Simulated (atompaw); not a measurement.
**Building the PAW (atompaw) potential for americium (Am) (PBE, scalar-relativistic).**

```
Element                 : americium (Am)
Generator               : atompaw 4.2.0.5
Type                    : PAW
Functional              : PBE
Relativity              : scalar-relativistic
Frozen core             : [Xe] 4f14 5d10
Valence charge          : 17
Reference configuration : 5f6 6s2 6p6 6d1 7s2 7p0
Partial waves           : 6s (bound): rc 2.35 bohr; 7s (bound): rc 1.85 bohr; 6p (bound): rc 2.65 bohr; 7p (bound, empty): rc 3.00 bohr; 6d (bound): rc 3.00 bohr; 6d channel at 1.95 Ry: rc 3.00 bohr; 5f (bound): rc 1.75 bohr; 5f channel at 0.5 Ry: rc 1.75 bohr
Local potential         : bessel scheme, radius 2.00 bohr
Core correction         : smooth core density matched at 2.45 bohr
Augmentation charge     : besselshape compensation charge, radius 2.75 bohr; PAW radius 3.00 bohr; waves and projectors: modrrkj vanderbiltortho
```

All-electron outer shells of the reference configuration (PBE, scalar-relativistic, ld1.x):

```tsv
shell	level (eV)	outermost node (bohr)	outermost maximum (bohr)
5p	-237.46	0.39	0.67
5d	-115.66	0.41	0.75
6s	-54.03	0.73	1.26
6p	-25.33	0.83	1.50
5f	-5.99	0.41	0.95
7s	-4.45	1.64	3.31
6d	-2.10	1.00	2.27
7p	-1.12	2.09	4.81
```

**Question.** Estimate the cutoffs (Ry, on a coarse ladder) from which the occupation-weighted sum of valence levels, in a spherical-Bessel basis at the reference potential, stays within 10 and 1 mRy of its value at 400 Ry.

**Answer.** 45 Ry and 90 Ry.

**Question.** Does the potential have ghost states?

**Answer.** No extra level below or beside the all-electron valence levels (s, p, d, f tested).

**Question.** Is the overlap operator S = 1 + Σ q|β⟩⟨β| positive definite (Bessel basis up to 400 Ry)?

**Answer.** Yes: its lowest eigenvalue is 0.06 (f channel).

**Question.** Which valence shell sets the plane-wave cutoff?

**Answer.** 5f: its level needs 45 Ry to come within 1 mRy, against 15 Ry for 6s.

Cost: the atompaw run behind this took 11 s of wall time on one thread (processor not recorded).
